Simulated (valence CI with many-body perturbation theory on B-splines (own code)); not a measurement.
# Forbidden lines of Db LVI

Calculated by relativistic CI+MBPT: four valence electrons over a frozen Dirac-Fock core [Kr] 4d10, radial functions for each j: 7 s, 7 p, 7 d, 7 f, 4 g, 2 h, with the one-electron correlation potential Σ1, the two-electron term Σ2, the three-electron term Σ3, Breit, model QED; selected CI, second order for the rest, scaled by the run's own slope (own B-spline code, finite nucleus).

The last digits are not significant, and no measured levels were compared; by estimate large intervals hold to a few tenths of a per cent, small ones and those within an open d or f shell to about a per cent. The list stops below the first excitations out of the core. The start configuration was taken from a lighter ion of the sequence.

Lines 1 to 50 of 120 in falling wavelength, among levels below 2457300 cm⁻¹, chosen from the decays that carry over 1 % of a level's rate. Wavelengths and rates use the calculated energies. Electric multipoles are in the length gauge, E1 and E2 with the static RPA response of the core. S is in atomic units (e²a₀⁴ for E2 and M2, e²a₀⁶ for E3), for M1 in squared Bohr magnetons. Weak lines are less certain than strong ones. Lines between different terms over intervals too small for the method are left out, as are lines whose strength nearly cancels.

Levels are named by their leading jj configuration (3d3/2^4 stands for four electrons in 3d with j = 3/2), which in mixed levels can hold well under half, so a name can repeat and another be missing. Letters in brackets count levels of one name in rising energy.

```csv
λ vac (Å),Upper,Lower,Type,A (s⁻¹),S (a.u.)
20080,(4f5/2^3 4f7/2) J=8,(4f5/2^3 4f7/2) J=7,M1,9.15e-01,4.67e+00
13330,(4f5/2^3 4f7/2) J=7,(4f5/2^3 4f7/2) J=6 [a],M1,5.59e+00,7.37e+00
3127,(4f5/2^3 4f7/2) J=3 [c],(4f5/2^3 4f7/2) J=4 [c],M1,3.61e+02,2.87e+00
2033,(4f5/2^3 4f7/2) J=6 [a],(4f5/2^3 4f7/2) J=5 [a],M1,2.18e+03,8.84e+00
1926,(4f5/2^2 4f7/2^2) J=8 [b],(4f5/2^2 4f7/2^2) J=7 [a],M1,1.11e+03,5.00e+00
1854,(4f5/2^4) J=2,(4f5/2^4) J=4,E2,3.97e-02,3.88e-03
1810,(4f5/2^3 4f7/2) J=5 [b],(4f5/2^3 4f7/2) J=6 [a],M1,4.15e+02,1.00e+00
1739,(4f5/2^3 4f7/2) J=2 [c],(4f5/2^3 4f7/2) J=1 [b],M1,2.77e+03,2.70e+00
1500,(4f5/2^3 4f7/2) J=4 [b],(4f5/2^3 4f7/2) J=3 [b],M1,2.13e+03,2.39e+00
1358,(4f5/2^3 4f7/2) J=5 [b],(4f5/2^3 4f7/2) J=4 [a],M1,2.13e+03,2.18e+00
1285,(4f5/2^3 4f7/2) J=4 [b],(4f5/2^3 4f7/2) J=3 [a],M1,3.18e+02,2.25e-01
1246,(4f5/2^3 4f7/2) J=5 [c],(4f5/2^3 4f7/2) J=4 [b],M1,2.62e+03,2.07e+00
1219,(4f5/2^3 4f7/2) J=3 [c],(4f5/2^3 4f7/2) J=4 [b],M1,6.83e+02,3.22e-01
1210,(4f5/2^3 4f7/2) J=4 [c],(4f5/2^3 4f7/2) J=5 [b],M1,1.73e+03,1.02e+00
1170,(4f5/2^3 4f7/2) J=6 [b],(4f5/2^3 4f7/2) J=5 [b],M1,8.23e+02,6.36e-01
1067,(4f5/2^2 4f7/2^2) J=6 [b],(4f5/2^2 4f7/2^2) J=6 [a],M1,2.35e+03,1.38e+00
957.5,(4f5/2^3 4f7/2) J=5 [b],(4f5/2^3 4f7/2) J=5 [a],M1,1.78e+03,6.36e-01
941.5,(4f5/2^3 4f7/2) J=4 [b],(4f5/2^3 4f7/2) J=4 [a],M1,3.22e+02,8.96e-02
886.1,(4f5/2^3 4f7/2) J=5 [c],(4f5/2^3 4f7/2) J=5 [b],M1,1.23e+03,3.48e-01
856.8,(4f5/2^3 4f7/2) J=4 [c],(4f5/2^3 4f7/2) J=3 [b],M1,1.61e+04,3.39e+00
843.9,(4f5/2^4) J=0,(4f5/2^4) J=2,E2,8.93e+00,3.41e-03
787.2,(4f5/2^2 4f7/2^2) J=3 [b],(4f5/2^3 4f7/2) J=3 [c],M1,4.48e+03,5.67e-01
750.7,(4f5/2^3 4f7/2) J=6 [b],(4f5/2^3 4f7/2) J=7,M1,1.65e+03,3.37e-01
739.2,(4f5/2^3 4f7/2) J=3 [c],(4f5/2^3 4f7/2) J=2 [b],M1,1.46e+03,1.53e-01
735.6,(4f5/2^3 4f7/2) J=2 [c],(4f5/2^3 4f7/2) J=2 [b],M1,4.01e+03,2.96e-01
729.7,(4f5/2^3 4f7/2) J=4 [b],(4f5/2^3 4f7/2) J=5 [a],M1,7.45e+02,9.65e-02
710.7,(4f5/2^3 4f7/2) J=6 [b],(4f5/2^3 4f7/2) J=6 [a],M1,4.72e+02,8.17e-02
691.6,(4f5/2^2 4f7/2^2) J=5 [b],(4f5/2^3 4f7/2) J=6 [b],M1,3.64e+03,4.91e-01
672.5,(4f5/2^3 4f7/2) J=3 [c],(4f5/2^3 4f7/2) J=3 [b],M1,4.00e+03,3.16e-01
644.5,(4f5/2^2 4f7/2^2) J=4 [c],(4f5/2^3 4f7/2) J=4 [c],M1,1.94e+04,1.73e+00
640.9,(4f5/2^3 4f7/2) J=3 [c],(4f5/2^3 4f7/2) J=2 [a],M1,4.71e+03,3.22e-01
640.0,(4f5/2^3 4f7/2) J=4 [c],(4f5/2^3 4f7/2) J=4 [a],M1,5.30e+03,4.63e-01
638.3,(4f5/2^3 4f7/2) J=2 [c],(4f5/2^3 4f7/2) J=2 [a],M1,2.27e+03,1.09e-01
628.9,(4f5/2^2 4f7/2^2) J=3 [b],(4f5/2^3 4f7/2) J=4 [c],M1,8.11e+03,5.23e-01
625.7,(4f5/2^3 4f7/2) J=3 [c],(4f5/2^3 4f7/2) J=3 [a],M1,5.43e+02,3.45e-02
623.1,(4f5/2^3 4f7/2) J=2 [c],(4f5/2^3 4f7/2) J=3 [a],M1,1.80e+03,8.09e-02
594.9,(4f5/2^3 4f7/2) J=5 [c],(4f5/2^3 4f7/2) J=6 [a],M1,1.12e+03,9.62e-02
587.5,(4f5/2^2 4f7/2^2) J=0 [a],(4f5/2^3 4f7/2) J=1 [b],M1,1.69e+04,1.27e-01
537.2,(4f5/2^2 4f7/2^2) J=5 [a],(4f5/2^3 4f7/2) J=5 [b],M1,5.48e+04,3.47e+00
536.3,(4f5/2^3 4f7/2) J=5 [c],(4f5/2^3 4f7/2) J=4 [a],M1,3.22e+03,2.03e-01
534.5,(4f5/2^3 4f7/2) J=4 [c],(4f5/2^3 4f7/2) J=5 [a],M1,3.84e+02,1.96e-02
532.3,(4f5/2^2 4f7/2^2) J=4 [b],(4f5/2^3 4f7/2) J=4 [b],M1,2.07e+04,1.04e+00
531.3,(4f5/2^3 4f7/2) J=3 [c],(4f5/2^3 4f7/2) J=4 [a],M1,5.61e+02,2.19e-02
526.6,(4f5/2^3 4f7/2) J=6 [b],(4f5/2^3 4f7/2) J=5 [a],M1,1.18e+03,8.28e-02
520.0,(4f5/2^2 4f7/2^2) J=6 [a],(4f5/2^3 4f7/2) J=6 [a],M1,5.20e+04,3.53e+00
496.2,(4f5/2^3 4f7/2) J=1 [b],(4f5/2^4) J=0,M1,2.04e+05,2.78e+00
494.6,(4f5/2^3 4f7/2) J=1 [a],(4f5/2^4) J=2,M1,1.57e+05,2.11e+00
487.3,(4f5/2^2 4f7/2^2) J=4 [c],(4f5/2^3 4f7/2) J=4 [b],M1,1.10e+04,4.23e-01
478.4,(4f5/2^2 4f7/2^2) J=3 [b],(4f5/2^3 4f7/2) J=4 [b],M1,4.31e+04,1.22e+00
472.3,(4f5/2^3 4f7/2) J=5 [a],(4f5/2^4) J=4,M1,3.30e+05,1.42e+01
```

Cost: the run behind this took 2.3 min of wall time on one thread of Intel Xeon at 2.3 GHz. The host was shared with other jobs.
